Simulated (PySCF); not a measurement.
AlH₅S, neutral, multiplicity 1.

```xyz
7

Al    -1.3372    -0.0082     0.0000
H     -1.5245     0.7778     1.3755
H     -1.5245     0.7778    -1.3755
H     -1.5087    -1.5956     0.0000
S      1.1941     0.1081     0.0000
H      1.4177    -0.7913     0.9735
H      1.4177    -0.7913    -0.9735
```
Charge 0, spin multiplicity 1.

Coordinates come from a PBE0-D3(BJ)/def2-TZVP optimisation.

The numbers are results of PySCF with B3LYP/pcSseg-2, not measurements. Non-relativistic, no solvent.

Computed absolute GIAO shielding of each atom: isotropic value and principal components (ppm):
```tsv
atom	σ(iso)	σ11	σ22	σ33	span
Al1	410.4	405.3	410.8	415.2	9.9
H2	27.3	24.6	26.2	31.2	6.6
H3	27.3	24.6	26.2	31.2	6.6
H4	27.3	24.3	26.4	31.2	6.9
S5	640.5	507.1	607.7	806.7	299.6
H6	29.1	23.8	24.8	38.8	15.0
H7	29.1	23.8	24.8	38.8	15.0
```
